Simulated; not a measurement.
Seven cases of atomisation energy with Al to Br (electronic energies, kcal/mol); geometries: B3LYP-D3(BJ)/def2-TZVP. The cases were drawn at random from those of this class that have a high level and all functionals, leaving out states under which another spin lies or may lie. Left out are anions, K, Ca, elements past Kr, ionisation of Li, Na and Mg, pi-pi* triplets of linear molecules and other triplets made from a closed-shell parent. Runs that doubt their state, and full CI more than 15 mEh from coupled cluster, are set aside; a case stays where another high level and all functionals remain. AFQMC serves as high level only in triple zeta or larger, with a steady walk, a bar under 0.8 kcal/mol and agreement with other high levels or trials where they ran; where none ran, an unstable determinant or (outside 3d species) a high T1 diagnostic also bars it, so strongly correlated cases are thinned. No case was kept or dropped by the size of a functional's miss. High levels with a bar over 0.5 kcal/mol are left out too, and the seventh case lies inside the range of the six. Affinities count positive where energy is released, gaps as the second state minus the first. PBE0 is by the program in def2-TZVPD. High levels: P = CCSD(T)/CBS(cc-pV(T+d)Z,cc-pV(Q+d)Z) + [CCSDT(Q) - CCSD(T)]/cc-pV(D+d)Z + core + X2C; Q = CCSD(T)/CBS(cc-pVQZ,cc-pV5Z) + [CCSDT(Q) - CCSD(T)]/cc-pVTZ; R = CCSD(T)/CBS(cc-pVTZ,cc-pVQZ) + [CCSDT(Q) - CCSD(T)]/cc-pVDZ. UHF or UKS for unpaired electrons; spin-orbit terms are left out. Correlated methods leave the cores frozen (noble-gas shells, and filled d and f shells in the p block). Rows without X2C or -DK are non-relativistic. CBS(X,Y): correlation extrapolated as X^-3, Hartree-Fock from the larger set (Q,5: extrapolated as (X+1)exp(-9√X)). A bracket is a step between two methods taken in the basis named. The functionals are non-relativistic, so their misses hold any scalar relativity. 'core' is core correlation in cc-pwCVTZ (1s frozen past Ne), 'X2C' scalar relativity in cc-pVTZ-DK, both at CCSD(T). For partners of very few electrons the exact lower level stands in for a higher one.

```tsv
case	PBE0	level	high level
H3GeO2 (SMILES [O][GeH2][OH], doublet)	414.2	R	426.7
CH4FSi (SMILES FC[SiH2], doublet)	527.8	P	530.7
C2H5Al (SMILES C=[CH][AlH2])	661.0	P	666.3
H3BAsO (SMILES O[B][AsH2], doublet)	436.7	R	434.1
GaOH5 (SMILES O.[GaH3])	430.6	Q	443.6
H4BOCl (SMILES BCl.O)	538.7	P	545.9
BNH5Cl (SMILES ClB.N)	623.8	P	withheld
```

Problem. Fit a straight line from PBE0 to the high level over the first six rows by least squares, predict the seventh, and compare with the calculation.

Solution. Means: PBE0 501.50, high level 507.88. Sxx = 44362.9, Sxy = 43707.9, slope 0.9852, intercept +13.81 kcal/mol; residual standard deviation 6.4 kcal/mol. Seventh row: 0.9852·(623.8) +13.81 = 628.4 kcal/mol. The calculation gave 627.5 kcal/mol: the line differs from it by +0.9, PBE0 itself by -3.7.
